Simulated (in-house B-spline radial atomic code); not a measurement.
Successive ionisation energies of polonium; each step leads to the configuration of the next row (after the last: bare). Dirac energy differences include first-order Breit, QED and recoil terms. NIST's values go from ground level to ground level; the uncertainty of those that are theory runs from under 0.1 % in few-electron ions to several per cent in heavy many-electron ones. Computed with a radial B-spline atomic code at the basis-set limit: Dirac-Hartree-Fock, average of the configuration, finite nuclei.

```
  ion  configuration  ionisation energy (eV)  tabulated value (eV)    tabulated kind  computed minus tabulated (eV)  highest orbital  largest mean radius (bohr)
Po76+   [He] 2s2 2p4                 22329.4                 21470  tabulated theory                            859            2p3/2                    0.063166
Po77+   [He] 2s2 2p3                 22747.0                 21860  tabulated theory                            887            2p3/2                     0.06292
Po78+   [He] 2s2 2p2                 23168.2                 24860  tabulated theory                          -1692            2p3/2                    0.062674
Po79+   [He] 2s2 2p1                 23593.1                 25360  tabulated theory                          -1767            2p3/2                     0.06243
Po80+       [He] 2s2                 25986.9                 25990  tabulated theory                             -3            2s1/2                    0.062187
Po81+       [He] 2s1                 26389.6               26390.4  tabulated theory                             -1            2s1/2                    0.061942
Po82+            1s2                105056.9              105064.3  tabulated theory                             -7            1s1/2                    0.015458
Po83+            1s1                106981.6              106983.4  tabulated theory                             -2            1s1/2                    0.015373
```

(1) Where is the largest jump?

Where a p, d or f electron is removed, the computed value is a mean over both j, so part of the spin-orbit splitting enters the gap to the tabulated one, beside averaging over terms, missing correlation and the tabulated value's own uncertainty.

Answers

(1) From Po81+ to Po82+, by a factor of 3.98 (26390 to 105060 eV); the highest orbital goes from 2s1/2 to 1s1/2.

Time and hardware: 8 timed runs behind this took 0.11 to 0.51 s of wall time each (median 0.27 s), on one thread (processor not recorded).
